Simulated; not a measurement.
`C[NH][ZnH]` + `[CH3][GeH]([OH])[SeH]` → `C[O][GeH]([CH3])[SeH]` + `[NH2][ZnH]`  (substitution at a C–N bond)

Calculated with an electronic-structure code (gas phase, PBE0-D4/def2-TZVP geometries, no zero-point term in ΔE). CCSD(T)/CBS is the MP2 limit (def2-TZVPP, def2-QZVPP) plus CCSD(T) − MP2 in def2-TZVPP, frozen cores. Functionals use def2-TZVPP. B3LYP here is the variant with VWN-RPA as its local correlation; programs differ in this. For Ge, Se outer-core shells are correlated without core-valence functions, which leaves a few kJ/mol of doubt a bond. Scalar relativity is left out up to krypton. One conformer a species, not always the lowest.

```json
{"level": "B3LYP-D4", "ΔE (kcal/mol)": "1.6", "difference from CCSD(T)/CBS": "-0.3"}
{"level": "ωB97M-V", "ΔE (kcal/mol)": "1.8", "difference from CCSD(T)/CBS": "-0.1"}
{"level": "r2SCAN", "ΔE (kcal/mol)": "2.3", "difference from CCSD(T)/CBS": "0.4"}
{"level": "PBE0", "ΔE (kcal/mol)": "3.1", "difference from CCSD(T)/CBS": "1.2"}
{"level": "HF/def2-TZVPP", "ΔE (kcal/mol)": "2.2", "difference from CCSD(T)/CBS": "0.3"}
{"level": "SCS-MP2/def2-TZVPP", "ΔE (kcal/mol)": "2.1", "difference from CCSD(T)/CBS": "0.2"}
{"level": "CCSD/def2-TZVPP", "ΔE (kcal/mol)": "2.0", "difference from CCSD(T)/CBS": "0.1"}
{"level": "HF/def2-QZVPP", "ΔE (kcal/mol)": "2.2", "difference from CCSD(T)/CBS": "0.3"}
{"level": "SCS-MP2/def2-QZVPP", "ΔE (kcal/mol)": "2.2", "difference from CCSD(T)/CBS": "0.3"}
{"level": "CCSD/CBS(def2)", "ΔE (kcal/mol)": "2.1", "difference from CCSD(T)/CBS": "0.2"}
{"level": "CCSD(T)/CBS", "ΔE (kcal/mol)": "1.9", "difference from CCSD(T)/CBS": "0"}
```

Largest T1 diagnostic among the species: 0.016.

The D4 term adds −1.0 kcal/mol with B3LYP and −0.6 kcal/mol with PBE0; it sums over pairs of atoms, weighted by their polarisabilities, and B3LYP, whose exchange is more repulsive, gets the larger term.

CCSD(T)/CBS has its own doubt, a few kJ/mol and more with outer-core shells, so smaller differences from it don't rank the levels.

Wall times of runs on species here (5 to 13 atoms): PBE0-D4/def2-TZVPP single point (4 runs), 1.3 to 15 s each on 2 to 4 threads, plus one NVIDIA H100 GPU for one of the runs; CCSD(T)/def2-TZVPP single point (2 runs), 23 s to 4.4 min each on 2 to 4 threads, plus one NVIDIA H100 GPU for one of the runs. They ran on various AMD EPYC, Arm Neoverse and Intel Xeon processors (where recorded). Some hosts and some GPUs were shared with other jobs. The program was a development build.
